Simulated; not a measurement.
Nd28+, configuration [Ar] 3d10 4s1.5 4p2 5p0.5 (fractional occupations, a model configuration). All-electron calculation, scalar-relativistic Kohn-Sham, LDA (Slater exchange, Perdew-Wang correlation), spin-polarised, spherical densities, point nucleus; open shells are filled with parallel spins first (spin-orbit coupling, left out, can overturn this in heavy ions). Program: a radial shooting solver on a logarithmic mesh with Libxc functionals.

X-ray form factor f0, the Fourier transform of the density (f0(0) = 32):

sin(theta)/lambda (1/angstrom),f0 (electrons)
0.05,31.944
0.1,31.776
0.15,31.503
0.2,31.132
0.25,30.673
0.3,30.137
0.4,28.887
0.5,27.477
0.6,25.985
0.8,22.971
1,20.105
1.25,16.896
1.5,14.160
2,10.004

Cost: the calculation behind this took 0.26 s of wall time on one thread (processor not recorded).
